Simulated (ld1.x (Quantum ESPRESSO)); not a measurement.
## curium: ultrasoft pseudisation with LDA (PZ), scalar-relativistic reference atom.

curium, ultrasoft, made with ld1.x (Quantum ESPRESSO) 7.5 (LDA (PZ), scalar-relativistic). Core [Xe] 4f14 5d10, reference 5f7 6s2 6p6 6d1 7s1.5 7p0.5. Waves: 6s (bound): rcut 1.78, rcutus 2.04 bohr; 7s (bound): rcut 1.78, rcutus 2.04 bohr; 6p (bound): rcut 2.30, rcutus 2.50 bohr; 7p (bound): rcut 2.30, rcutus 2.50 bohr; 6d (bound): rcut 3.30, rcutus 3.86 bohr; 6d channel at 2.8 Ry: rcut 3.30, rcutus 3.86 bohr; 5f (bound): rcut 1.42, rcutus 1.82 bohr; 5f channel at 0.65 Ry: rcut 1.42, rcutus 1.82 bohr. Local part: all-electron potential smoothed inside 1.56 bohr (lloc = -2). Core correction: a·sin(br)/r model core inside 1.55 bohr. Augmentation charge: built from norm-conserving waves at rcut, not smoothed further.

All-electron outer shells of the reference configuration (LDA (PZ), scalar-relativistic, ld1.x):

```json
{"shell": "5p", "level (eV)": "-248.23", "outermost node (bohr)": "0.38", "outermost maximum (bohr)": "0.65"}
{"shell": "5d", "level (eV)": "-121.84", "outermost node (bohr)": "0.40", "outermost maximum (bohr)": "0.73"}
{"shell": "6s", "level (eV)": "-57.10", "outermost node (bohr)": "0.71", "outermost maximum (bohr)": "1.23"}
{"shell": "6p", "level (eV)": "-26.91", "outermost node (bohr)": "0.82", "outermost maximum (bohr)": "1.49"}
{"shell": "5f", "level (eV)": "-7.73", "outermost node (bohr)": "0.40", "outermost maximum (bohr)": "0.91"}
{"shell": "7s", "level (eV)": "-5.24", "outermost node (bohr)": "1.60", "outermost maximum (bohr)": "3.19"}
{"shell": "6d", "level (eV)": "-2.81", "outermost node (bohr)": "0.98", "outermost maximum (bohr)": "2.25"}
{"shell": "7p", "level (eV)": "-1.58", "outermost node (bohr)": "2.05", "outermost maximum (bohr)": "4.70"}
```

(1) Is the overlap operator S = 1 + Σ q|β⟩⟨β| positive definite (Bessel basis up to 400 Ry)?

(2) Tests: 5f7 6s2 6p6 6d1 7s2 7p0; 5f7 6s2 6p6 6d1 7s1 7p0; 5f7 6s2 6p6 6d1 7s0 7p0; 5f8 6s2 6p6 6d0 7s2 7p0; 5f7 6s2 6p6 6d2 7s1 7p0; 5f6 6s2 6p6 6d2 7s2 7p0; 5f7 6s2 6p6 6d0 7s2 7p1. Which has the largest error in its energy relative to the reference configuration, and how large is it?

A Bessel basis up to 400 Ry misses an occupied level by 0.84 Ry, so cutoffs and ghosts were not judged. The potential misses its own reference levels by up to 1.2 eV, so it is not fit for use.

Results:

(1) Yes: its lowest eigenvalue is 0.11 (p channel).

(2) 5f7 6s2 6p6 6d1 7s0 7p0, with +2353 meV (all-electron minus pseudo) on +18.74 eV.

The run behind this took 7.3 s of wall time on one thread (processor not recorded).
